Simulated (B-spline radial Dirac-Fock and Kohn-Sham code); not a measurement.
**Scattering functions of Lr²⁹⁺**

System: Lr²⁹⁺, configuration [Xe] 4f14 5d6.

Level of theory: configuration-average Dirac-Fock orbitals; a B-spline atomic structure program. f₀ is the Fourier transform of the spherical electron density, S the Waller-Hartree incoherent function, and s = sin θ/λ. The electron scattering factor follows from the Mott-Bethe formula f_e = 0.023934 Å⁻¹·(Z − f₀)/s².

```
s (Å⁻¹)      f₀       S  f_e (Å)
      0  74.000   0.000        –
   0.05  73.839   0.132  279.178
    0.1  73.359   0.522   70.943
   0.15  72.573   1.152   32.366
    0.2  71.500   1.993   18.848
   0.25  70.166   3.008   12.574
    0.3  68.602   4.161    9.148
   0.35  66.843   5.412    7.064
    0.4  64.926   6.726    5.695
   0.45  62.890   8.075    4.741
    0.5  60.772   9.434    4.043
    0.6  56.428  12.128    3.096
    0.7  52.139  14.743    2.484
    0.8  48.081  17.265    2.054
    0.9  44.360  19.695    1.733
      1  41.014  22.021    1.484
    1.1  38.038  24.226    1.285
    1.2  35.393  26.290    1.124
    1.4  30.899  29.967    0.880
    1.6  27.176  33.112    0.709
    1.8  24.015  35.885    0.583
      2  21.338  38.418    0.489
    2.5  16.595  44.080    0.331
      3  13.945  48.943    0.237
    3.5  12.230  52.930    0.177
      4  10.745  56.031    0.138
      5   8.064  60.344    0.091
      6   6.226  63.282    0.064
```

f₀ starts at the number of electrons, 74, and has fallen to half at s ≈ 1.14 Å⁻¹. The sum of ⟨r²⟩ over the electrons is 8.771 bohr². For an ion f_e diverges as s goes to zero, because of the net charge.

Values without a named source are computed, but for edge energies of neutral atoms, which are taken from tables.
